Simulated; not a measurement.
Cd V, 44 electrons, occupied as [Kr] 4d8. Method: scalar-relativistic Kohn-Sham, PBE, spin-unpolarised, spherical densities, finite nucleus; Fermi nuclear charge, rms radius 4.6087 fm; computed with a radial shooting solver on a logarithmic mesh with Libxc functionals.

Local quantities along the radius. ELF = 1/(1 + alpha^2) is the electron localisation function; alpha = (tau - tau_W)/tau_unif compares the Pauli kinetic energy density with that of the uniform gas; -r V(r) is the screened charge that the Kohn-Sham potential presents (atomic units); 4 pi r^2 rho is in e/bohr; s = |grad rho|/(2 (3 pi^2)^(1/3) rho^(4/3)) is the reduced gradient. tau is taken from the large components.

r (bohr)    ELF    alpha  -r V(r)  4 pi r^2 rho       s
0.001384  0.999  0.02275    47.72         2.384  0.6558
0.001845  0.999  0.02324    47.61         3.911  0.5919
0.002442  0.999  0.02445    47.46         6.240  0.5485
0.00323   0.999  0.02665    47.27         9.771  0.5205
0.004309  0.999  0.03045    47.02         15.11  0.5055
0.005701  0.999  0.03660    46.69         22.33  0.5036
0.007543  0.998  0.04703    46.25         31.62  0.5143
0.009981  0.996  0.06576    45.69         42.33  0.5390
0.01331   0.989   0.1037    44.95         52.98  0.5812
0.01761   0.967   0.1837    44.03         60.08  0.6395
0.0233    0.879   0.3712    42.89         61.33  0.7055
0.03108   0.602   0.8128    41.42         56.94  0.7286
0.04113   0.339    1.397    39.68         53.05  0.5938
0.05441   0.370    1.304    37.61         57.62  0.3536
0.07258   0.634   0.7601    35.16         71.05  0.2898
0.09603   0.760   0.5620    32.37         78.23  0.3961
0.1271    0.611   0.7980    29.23         67.80  0.5289
0.1681    0.318    1.463    25.78         53.77  0.4404
0.2242    0.479    1.044    22.14         57.55  0.2149
0.2967    0.751   0.5759    18.62         62.76  0.3302
0.3925    0.691   0.6691    15.29         44.16  0.6077
0.5236    0.219    1.890    12.19         21.25  0.6888
0.6927    0.420    1.176    9.694         18.58  0.2216
0.9166    0.766   0.5520    7.586         19.40  0.3864
1.222     0.670   0.7016    5.985         11.80  0.7312
1.617     0.342    1.386    5.076         4.255   1.289
2.14      0.074    3.546    4.631        0.9300   2.507
2.832     0.006    12.44    4.445        0.1108   6.076
3.777     0.000    81.70    4.199      0.004872   21.25

On this mesh the ELF has minima near r = 0.047, 0.17, 0.60 bohr, which separate the shells, and maxima near 0.096 (0.76), 0.34 (0.77), 0.92 (0.77).

Self-consistent cycle (total energy in hartree, residual of the potential): 1: -5577.945403, 1e+01; 2: -5586.919629, 7e+00; 3: -5590.130269, 5e-01; 4: -5590.151463, 5e-01; 5: -5590.173270, 6e-02; 6: -5590.173873, 6e-03; 7: -5590.173898, 1e-03; 8: -5590.173899, 8e-05; 9: -5590.173899, 2e-05; 10: -5590.173899, 2e-05; 11: -5590.173899, 1e-06; 12: -5590.173899, 5e-08; 13: -5590.173899, 2e-08; 14: -5590.173899, 2e-09.

Time and hardware: the calculation behind this took 0.25 s on one thread of Intel Xeon Platinum 8259CL. The host was shared, so the time is rough.
